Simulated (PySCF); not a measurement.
PySCF input (TPSSh/def2-TZVPD):

```python
from pyscf import gto, scf, dft

mol = gto.M(
    atom='''
    I    -0.00000000   -0.00000000   -1.30342046
    I     0.00000000    0.00000000    1.30342046
    ''',
    basis='def2-tzvpd',
    ecp='def2-tzvp',
    charge=1,
    spin=1,
    symmetry='D2h',
    verbose=4,
)

mf = dft.UKS(mol, xc='tpssh').density_fit(auxbasis='def2-universal-jkfit')
mf.grids.level = 3
mf.conv_tol = 1e-9
mf.max_cycle = 100
mf.max_memory = 1500
mf.kernel()
if not mf.converged:
    mf = mf.newton()
    mf.kernel(mf.make_rdm1())
mf.analyze()
```

Output:

```
PySCF version 2.14.0

[INPUT] verbose = 4
[INPUT] num. atoms = 2
[INPUT] num. electrons = 49
[INPUT] charge = 1
[INPUT] spin (= nelec alpha-beta = 2S) = 1
[INPUT] symmetry D2h subgroup None
[INPUT] Mole.unit = angstrom
[INPUT] Symbol           X                Y                Z      unit          X                Y                Z       unit  Magmom
[INPUT]  1 I      0.000000000000   0.000000000000  -1.303420460000 AA    0.000000000000   0.000000000000  -2.463107694555 Bohr   0.0
[INPUT]  2 I      0.000000000000   0.000000000000   1.303420460000 AA    0.000000000000   0.000000000000   2.463107694555 Bohr   0.0

nuclear repulsion = 126.872243828749
point group symmetry = Dooh, use subgroup D2h
symmetry origin: [0. 0. 0.]
symmetry axis x: [1. 0. 0.]
symmetry axis y: [0. 1. 0.]
symmetry axis z: [0. 0. 1.]
num. orbitals of irrep Ag = 25
num. orbitals of irrep B1g = 6
num. orbitals of irrep B2g = 14
num. orbitals of irrep B3g = 14
num. orbitals of irrep Au = 6
num. orbitals of irrep B1u = 25
num. orbitals of irrep B2u = 14
num. orbitals of irrep B3u = 14
number of shells = 38
number of NR pGTOs = 208
number of NR cGTOs = 118
basis = def2-tzvpd
ecp = def2-tzvp

******** <class 'pyscf.df.df_jk.DFSymAdaptedUKS'> ********
method = DFSymAdaptedUKS
initial guess = minao
damping factor = 0
level_shift factor = 0
DIIS = <class 'pyscf.scf.diis.CDIIS'>
diis_start_cycle = 1
diis_space = 8
diis_damp = 0
SCF conv_tol = 1e-09
SCF conv_tol_grad = None
SCF max_cycles = 100
direct_scf = False
number electrons alpha = 25  beta = 24
XC library pyscf.dft.libxc version 7.1.2
    S. Lehtola, C. Steigemann, M. J. T. Oliveira, and M. A. L. Marques,  SoftwareX 7, 1–5 (2018)
XC functionals = tpssh
    V. N. Staroverov, G. E. Scuseria, J. Tao, and J. P. Perdew,  J. Chem. Phys. 119, 12129 (2003)
radial grids:
    Treutler-Ahlrichs [JCP 102, 346 (1995); DOI:10.1063/1.469408] (M4) radial grids

becke partition: Becke, JCP 88, 2547 (1988); DOI:10.1063/1.454033
pruning grids: <function nwchem_prune>
grids dens level: 3
symmetrized grids: D2h
atomic radii adjust function: <function treutler_atomic_radii_adjust>
small_rho_cutoff = 0
[...]
beta  HOMO (B2g) = -0.469918224397723  LUMO (B3g) = -0.440483031232234
  HOMO = -0.469918224398  LUMO = -0.440483031232  gap/eV = 0.80097
Extra cycle  E= -594.910055637188  delta_E= 1.59e-12  |g|= 6.24e-06  |ddm|= 9.16e-06
converged SCF energy = -594.910055637188  <S^2> = 0.75290546  2S+1 = 2.0029033
**** SCF Summaries ****
Total Energy =                        -594.910055637188066
Nuclear Repulsion Energy =             126.872243828748864
One-electron Energy =                -1275.950229934468098
Two-electron Energy =                  554.167930468531154
Two-electron Coulomb Energy =          598.142134367096787
DFT Exchange-Correlation Energy =      -43.974203898565598
HOMO-LUMO gap [eV] =                     0.800972403799394
Wave-function symmetry = B3g
alpha occupancy for each irrep:     Ag  B1g  B2g  B3g   Au  B1u  B2u  B3u
                                     6    1    3    3    1    5    3    3
beta  occupancy for each irrep:     Ag  B1g  B2g  B3g   Au  B1u  B2u  B3u
                                     6    1    3    2    1    5    3    3
**** MO energy ****
alpha MO #1 (Ag #1), energy= -7.04544442378294 occ= 1
alpha MO #2 (B1u #1), energy= -7.04542973990118 occ= 1
alpha MO #3 (Ag #2), energy= -5.08301948569749 occ= 1
alpha MO #4 (B1u #2), energy= -5.0827757823921 occ= 1
alpha MO #5 (B2u #1), energy= -5.0767367224892 occ= 1
alpha MO #6 (B3g #1), energy= -5.07671896181627 occ= 1
alpha MO #7 (B3u #1), energy= -5.0650709447531 occ= 1
alpha MO #8 (B2g #1), energy= -5.06505326649591 occ= 1
alpha MO #9 (Ag #3), energy= -2.16026582757892 occ= 1
alpha MO #10 (B2u #2), energy= -2.15758221818532 occ= 1
alpha MO #11 (B3g #2), energy= -2.15592268248939 occ= 1
alpha MO #12 (B1u #3), energy= -2.15531335697507 occ= 1
alpha MO #13 (B3u #2), energy= -2.14797032792826 occ= 1
alpha MO #14 (B2g #2), energy= -2.14631867182867 occ= 1
alpha MO #15 (B1g #1), energy= -2.14200080626553 occ= 1
alpha MO #16 (Au #1), energy= -2.14185347037091 occ= 1
alpha MO #17 (Ag #4), energy= -2.1403339748928 occ= 1
alpha MO #18 (B1u #4), energy= -2.13953805856689 occ= 1
alpha MO #19 (Ag #5), energy= -0.987917859181383 occ= 1
alpha MO #20 (B1u #5), energy= -0.893255606549546 occ= 1
alpha MO #21 (Ag #6), energy= -0.61049098204201 occ= 1
alpha MO #22 (B2u #3), energy= -0.56691983224786 occ= 1
alpha MO #23 (B3u #3), energy= -0.544719930731671 occ= 1
alpha MO #24 (B3g #3), energy= -0.501396211704684 occ= 1
alpha MO #25 (B2g #3), energy= -0.476869528251134 occ= 1
alpha MO #26 (B1u #6), energy= -0.368827279340186 occ= 0
alpha MO #27 (Ag #7), energy= -0.164710469476573 occ= 0
alpha MO #28 (B2u #4), energy= -0.127292318364104 occ= 0
alpha MO #29 (B1g #2), energy= -0.122591906821369 occ= 0
alpha MO #30 (Ag #8), energy= -0.121921784097394 occ= 0
alpha MO #31 (B3u #4), energy= -0.116905731195136 occ= 0
alpha MO #32 (B1u #7), energy= -0.112575539577866 occ= 0
alpha MO #33 (Ag #9), energy= -0.104643404684595 occ= 0
alpha MO #34 (B2u #5), energy= -0.101030665381668 occ= 0
alpha MO #35 (B3u #5), energy= -0.0951213111379383 occ= 0
alpha MO #36 (B3g #4), energy= -0.0764582846888695 occ= 0
alpha MO #37 (B2g #4), energy= -0.072616111443037 occ= 0
alpha MO #38 (B1u #8), energy= -0.0518780088095756 occ= 0
alpha MO #39 (Au #2), energy= -0.051103189979774 occ= 0
alpha MO #40 (B1u #9), energy= -0.0324221065443959 occ= 0
alpha MO #41 (Ag #10), energy= -0.00819119325489659 occ= 0
alpha MO #42 (B1u #10), energy= 0.00836612367288669 occ= 0
alpha MO #43 (B3g #5), energy= 0.0179818432907695 occ= 0
alpha MO #44 (B2g #5), energy= 0.0236305738418245 occ= 0
alpha MO #45 (B2u #6), energy= 0.0639253715878132 occ= 0
alpha MO #46 (B3u #6), energy= 0.0715434563645472 occ= 0
alpha MO #47 (Ag #11), energy= 0.0787678288457956 occ= 0
alpha MO #48 (B2u #7), energy= 0.0969723496107067 occ= 0
alpha MO #49 (B3u #7), energy= 0.105044461974779 occ= 0
alpha MO #50 (Ag #12), energy= 0.122002467964254 occ= 0
alpha MO #51 (B1g #3), energy= 0.122458868162394 occ= 0
alpha MO #52 (B3g #6), energy= 0.127811641468376 occ= 0
alpha MO #53 (B2g #6), energy= 0.137528590331437 occ= 0
alpha MO #54 (Ag #13), energy= 0.155046818003802 occ= 0
alpha MO #55 (B1u #11), energy= 0.16852363141856 occ= 0
alpha MO #56 (Au #3), energy= 0.168875148309419 occ= 0
alpha MO #57 (B3g #7), energy= 0.227295830545928 occ= 0
alpha MO #58 (B2g #7), energy= 0.238158226164843 occ= 0
alpha MO #59 (B1u #12), energy= 0.247423900466722 occ= 0
alpha MO #60 (B1u #13), energy= 0.250038120872047 occ= 0
alpha MO #61 (Ag #14), energy= 0.342706071522661 occ= 0
alpha MO #62 (B2u #8), energy= 0.489150555104516 occ= 0
alpha MO #63 (B3u #8), energy= 0.50532469626317 occ= 0
alpha MO #64 (B1u #14), energy= 0.509414704095937 occ= 0
alpha MO #65 (Ag #15), energy= 0.522992814434551 occ= 0
alpha MO #66 (B1g #4), energy= 0.524786546246635 occ= 0
alpha MO #67 (Ag #16), energy= 0.576961504425524 occ= 0
alpha MO #68 (B2u #9), energy= 0.577995646803917 occ= 0
alpha MO #69 (B3u #9), energy= 0.578095081698397 occ= 0
alpha MO #70 (B3g #8), energy= 0.591393826816389 occ= 0
alpha MO #71 (B2g #8), energy= 0.591397642034574 occ= 0
alpha MO #72 (Au #4), energy= 0.631268453660816 occ= 0
alpha MO #73 (B1u #15), energy= 0.631613876056226 occ= 0
alpha MO #74 (B3g #9), energy= 0.747624335612482 occ= 0
alpha MO #75 (B2g #9), energy= 0.763053036629241 occ= 0
alpha MO #76 (B1u #16), energy= 0.888526972661906 occ= 0
alpha MO #77 (B2u #10), energy= 0.934856673253387 occ= 0
alpha MO #78 (B3u #10), energy= 0.950684843326972 occ= 0
alpha MO #79 (Ag #17), energy= 0.996892711806833 occ= 0
alpha MO #80 (B3g #10), energy= 1.02873785069636 occ= 0
alpha MO #81 (B2g #10), energy= 1.04591029380073 occ= 0
alpha MO #82 (B1u #17), energy= 1.20427087321586 occ= 0
alpha MO #83 (B1g #5), energy= 1.20834692202404 occ= 0
alpha MO #84 (Ag #18), energy= 1.20837487728836 occ= 0
alpha MO #85 (Au #5), energy= 1.25273257751534 occ= 0
alpha MO #86 (B2u #11), energy= 1.25312092914561 occ= 0
alpha MO #87 (B1u #18), energy= 1.25403609665246 occ= 0
alpha MO #88 (B3u #11), energy= 1.26724775232107 occ= 0
alpha MO #89 (B3g #11), energy= 1.28506090122793 occ= 0
alpha MO #90 (B2g #11), energy= 1.29874385476387 occ= 0
alpha MO #91 (Ag #19), energy= 1.39767656257396 occ= 0
alpha MO #92 (B1u #19), energy= 1.44670689330541 occ= 0
alpha MO #93 (B2u #12), energy= 2.67482809239083 occ= 0
alpha MO #94 (B3u #12), energy= 2.68495661377389 occ= 0
alpha MO #95 (Ag #20), energy= 2.70682770502727 occ= 0
alpha MO #96 (B1g #6), energy= 2.70762908769354 occ= 0
alpha MO #97 (B2u #13), energy= 2.74419758808754 occ= 0
alpha MO #98 (B3u #13), energy= 2.74422643009203 occ= 0
alpha MO #99 (B3g #12), energy= 2.75267994615033 occ= 0
alpha MO #100 (B2g #12), energy= 2.75268114411649 occ= 0
alpha MO #101 (Ag #21), energy= 2.76060213199803 occ= 0
alpha MO #102 (B1u #20), energy= 2.78112277770656 occ= 0
[...]
```
